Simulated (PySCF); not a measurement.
**Spectroscopy problems**

- GIAO PBE0/pcSseg-1 shieldings
- geometry from GFN2-xTB
- code: PySCF 2.14.0 with density-fitted response routines
- relativity neglected, equivalent nuclei averaged, gas phase, one conformer

References, each an isolated molecule treated in the same way: ¹H (31.72 ppm) and ¹³C (186.93 ppm) against TMS. Splittings of carbon signals by F and P are missing where no couplings were computed. Where no couplings were computed, multiplicities follow the n + 1 count of equivalent neighbours, and m marks all less simple cases (inequivalent or close neighbours, rings, F or P nearby). Shifts are as computed. Against solution values, carbons near 30 ppm lie about +3 ppm off and those near 130 ppm about +5 ppm. Of 1211 compounds with measured shifts, 218 miss one by over three times the rms of a fit or turn the order of signals round; such compounds aren't used in these exercises.

(1) C4H9PSi2. ¹H NMR (400 MHz, computed): δ 7.76 (m, 1H), 4.92 (m, 2H), 4.34 (d, 3H), 3.28 (s, 1H), 1.20 (m, 2H). ¹³C{¹H} NMR (computed): δ 161.6, 146.9, 93.8, 91.5. Identify the compound.

(2) CH12OSi5. ¹H NMR (500 MHz, computed): δ 5.75 (m, 1H), 5.71 (m, 1H), 5.67 (m, 1H), 5.66 (m, 1H), 4.06 (m, 1H), 3.84 (m, 1H), 3.66 (m, 1H), 3.29 (m, 1H), 3.26 (m, 1H), 0.13 (d, 3H). ¹³C{¹H} NMR (computed): δ -7.9 (CH3). What is it?

(3) C9H5FO2. ¹H NMR (400 MHz, computed): δ 8.21 (d, 1H), 8.05 (m, 1H), 7.94 (m, 1H), 7.91 (m, 1H), 7.73 (m, 1H). ¹³C{¹H} NMR (computed): δ 163.8, 156.9, 146.9, 134.8, 133.0, 129.6, 129.6, 129.3, 118.2. What is it?

Results:

(1) `P[SiH2]/C(C#C)=C\[SiH3]`. 4 carbon signals for 4 carbons: no two carbons are equivalent. Carbon types of the structure: 2 × C, 2 × CH, leaving 7 H on heteroatoms. δC 161.6: alkene CH; the olefinic region. δC 146.9: fully substituted alkene carbon; the olefinic region. δC 93.8: terminal alkyne carbon; sp carbons lie upfield of alkene carbons because the cylindrical π system leaves one tensor component strongly shielded. δC 91.5: alkyne carbon; the triple bond shields along its axis, which puts it between sp3 and sp2 carbons.

This is the structure that produced the data.

(2) `C[Si@H]1[SiH2]O[SiH2][SiH2][SiH2]1`. Rings plus π bonds: 1 (1 ring in the answer). Carbon types of the structure: 1 × CH3, leaving 9 H on heteroatoms. δC -7.9: methyl carbon bonded to Si; an electropositive neighbour leaves it electron-rich and shielded. δH 4.06: hydrogen on a silicon bonded to C, 2 Si, in a 6-membered ring. δH 3.84, 3.66, 3.29, 3.26: hydrogen on a silicon bonded to 2 Si, in a 6-membered ring. δH 0.13: hydrogen on a methyl carbon bonded to Si; an electropositive neighbour shields it, as in TMS itself.

This is the structure that produced the data.

(3) SMILES O=C(F)c1cc2ccccc2o1. The formula gives 7 degrees of unsaturation (2 rings in the answer). 9 carbon signals for 9 carbons: no two carbons are equivalent. Carbon types of the structure: 4 × C, 5 × CH, which accounts for all hydrogens. δC 163.8, 133.0: ring-fusion aromatic carbon. δC 156.9: carbonyl carbon. δC 146.9: substituted aromatic carbon next to the ring oxygen. δC 134.8, 129.6, 129.6, 129.3, 118.2: aromatic CH.

The shifts were computed for this structure.

Run times: 3 timed runs behind this (PBE0/pcSseg-1 NMR shielding; inputs of 16 to 19 atoms) needed 33 to 64 s of wall time each, on one thread of Arm Neoverse V1 (where recorded). Some hosts were shared, so the times are rough.
